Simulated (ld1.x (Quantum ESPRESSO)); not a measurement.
# Pseudopotential generation for Mg (Z = 12): TM semilocal, LDA (PZ), scalar-relativistic.

Mg (Z = 12), norm-conserving Troullier–Martins (semilocal form), made with ld1.x (Quantum ESPRESSO) 7.5 (LDA (PZ), scalar-relativistic). Core [He], reference 2s2 2p6 3s2 3p0. Waves: 2p (bound): rc 1.05 bohr; 3d channel at -0.1 Ry: rc 0.85 bohr; 2s (bound): rc 0.70 bohr. Local part: the s channel. Core correction: a·sin(br)/r model core inside 0.38 bohr.

Occupied shells without a wave of their own: 3s. They enter only through the test configuration that unscreens the potential, and ld1.x also counts them in the model core charge.

All-electron outer shells of the reference configuration (LDA (PZ), scalar-relativistic, ld1.x):

```tsv
shell	level (eV)	outermost node (bohr)	outermost maximum (bohr)
1s	-1253.43	–	0.09
2s	-79.28	0.18	0.55
2p	-46.72	–	0.48
3s	-4.79	0.90	2.53
3p	-1.38	0.96	3.50
```

Results:

```
Cutoffs needed           : 260 Ry and over 300 Ry (the cutoffs (Ry, on a coarse ladder) from which the occupation-weighted sum of valence levels, in a spherical-Bessel basis at the reference potential, stays within 10 and 1 mRy of its value at 400 Ry)
Ghost test               : no extra level below or beside the all-electron valence levels (p, d, s tested); the semilocal form is local in each channel, so this says nothing of the separable form that plane-wave codes build from it (spherical-Bessel basis up to 400 Ry, 20 bohr box)
Largest excitation error : -1165 meV (all-electron minus pseudo) for 2s2 2p6 3s0 3p0, out of 7 test configurations
```

ld1.x takes every shell without a wave as core, so the model core holds the 3s electrons as well and exchange and correlation see them twice. This cancels in the reference configuration, but the file is broken for other ones, and its errors say nothing about a proper core correction.

Generation and tests took about 2.4 s on one core of a shared server CPU.
